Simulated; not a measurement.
Reactions of CH6BClGeO (`OC[B](Cl)[GeH3]`).

Gas-phase electronic energies from the program, PBE0-D4/def2-TZVP geometries. CCSD(T)/CBS is the MP2 limit (def2-TZVPP, def2-QZVPP) plus CCSD(T) − MP2 in def2-TZVPP, frozen cores. This one scheme is used for every species. DFT in def2-TZVPP. def2 core potentials past Kr. For Ge, In outer-core shells are correlated without core-valence functions, which leaves a few kJ/mol of doubt a bond. Scalar relativity is left out up to krypton. One conformer a species, not always the lowest.

```csv
reaction,PBE0-D4 (kcal/mol),PBE-D4 (kcal/mol),CCSD/CBS(def2) (kcal/mol),CCSD(T)/CBS(def2) (kcal/mol)
`OC[B](Cl)[GeH3]` + `NBS` → `NB[S][GeH3]` + `OCBCl`,-13.5,-12.6,-13.3,-13.2
`OC[B](Cl)[GeH3]` + H–F → `[F][GeH3]` + `OCBCl`,-13.9,-13.7,-14.7,-13.8
`OC[B](Cl)[GeH3]` + `C#C[SiH2]F` → `F[B](Cl)[GeH3]` + `C#C[SiH2]CO`,0.5,-0.7,3.3,2.8
`OC[B](Cl)[GeH3]` + `S[SiH2]Cl` → `Cl[SiH2][S][GeH3]` + `OCBCl`,-14.2,-13.1,-14.1,-14.1
`OC[B](Cl)[GeH3]` + `N[SiH3]` → `[SiH3][NH][GeH3]` + `OCBCl`,-3.5,-2.4,-5.1,-4.7
`OC[B](Cl)[GeH3]` + `C=[CH][In]([F])[Cl]` → `[F][In]([Cl])[GeH3]` + `C=CB(Cl)CO`,-26.9,-26.2,-25.6,-25.0
`OC[B](Cl)[GeH3]` + `C#C[SiH3]` → `OCBCl` + `[SiH3]C#[C][GeH3]`,-6.5,-5.7,-7.1,-6.9
`OC[B](Cl)[GeH3]` + `N=C(N)[SiH3]` → `N=[C]([SiH3])[GeH3]` + `NB(Cl)CO`,-28.4,-27.4,-32.2,-32.0
`OC[B](Cl)[GeH3]` + `OC(O)O` → `OC(O)[O][GeH3]` + `OCBCl`,-7.2,-6.6,-9.0,-8.8
`OC[B](Cl)[GeH3]` + `C[CH2][AlH2]` → `[AlH2][CH2][CH2][GeH3]` + `OCBCl`,2.2,2.6,1.1,1.1
```

Largest T1 diagnostic: 0.014, for `C=[CH][In]([F])[Cl]`.

Wall times of runs on species here (2 to 13 atoms): PBE-D4/def2-TZVPP single point (25 runs), 0.2 to 5.5 s each; PBE0-D4/def2-TZVP vibrational analysis (19 runs), 1.2 s to 4.4 min each. They ran on 2 to 4 threads of various AMD EPYC, Arm Neoverse and Intel Xeon processors (where recorded). Some hosts were shared, and the program was a development build.
